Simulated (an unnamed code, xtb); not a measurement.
One start, two levels: C5H12O (intended: SMILES CC(C)(C)CO), torsions set: C1-C2-C5-O6 = -60 deg, H7-C1-C2-C3 = 120 deg, C1-C2-C3-H10 = 0 deg.

```xyz
18

C      0.4208    -1.2661    -0.6716
C      0.1379     0.0440     0.0900
C      0.7323     1.2241    -0.7049
C      0.8037    -0.0283     1.4790
C     -1.3941     0.2161     0.2424
O     -2.0319     0.2743    -1.0077
H      1.0254    -1.9607    -0.0491
H     -0.5292    -1.7775    -0.9392
H      0.9823    -1.0611    -1.6088
H      1.2242     0.8689    -1.6355
H      1.4860     1.7667    -0.0943
H     -0.0654     1.9423    -0.9937
H      1.8995    -0.1869     1.3799
H      0.6424     0.9141     2.0450
H      0.3820    -0.8686     2.0718
H     -1.8186    -0.6099     0.8609
H     -1.6100     1.1633     0.7828
H     -2.2871    -0.6547    -1.2468
```
Charge 0, spin multiplicity 1.

With GFN2-xTB (xtb) the first stationary point (minimum) lies 45.9 kJ/mol below the start; the intended bonds are there; point group C1.

What does B3LYP (VWN5)-D3(BJ)/def2-TZVP, restricted (unnamed code) give from the same start?

The same connectivity: the first stationary point (minimum) lies 49.7 kJ/mol below the start; the intended bonds are there; point group C1.
Bond lengths (Å): C1–C2 1.534, C1–H7 1.092, C1–H8 1.094, C1–H9 1.093, C2–C3 1.532, C2–C4 1.533, C2–C5 1.538, C3–H10 1.093, C3–H11 1.093, C3–H12 1.090, C4–H13 1.092, C4–H14 1.093, C4–H15 1.093, C5–O6 1.423 (the first ones only); angles (°): C2–C1–H7 110.7, C2–C1–H8 111.2, C2–C1–H9 111.5, H7–C1–H8 107.7, H7–C1–H9 107.1, H8–C1–H9 108.4, C1–C2–C3 109.9, C1–C2–C4 109.5, C1–C2–C5 109.9, C3–C2–C4 110.0, C3–C2–C5 109.8, C4–C2–C5 107.7, C2–C3–H10 110.8, C2–C3–H11 110.9 (the first ones only).  Bonds are judged by distance (1.2 times the sum of covalent radii, 1.32 for bridging hydrogen, 1.5 where pieces are held stiffly; atoms across a flat four-ring of two O, N, S or halogen bridges, and doubly bridged s-block atoms, are not joined).
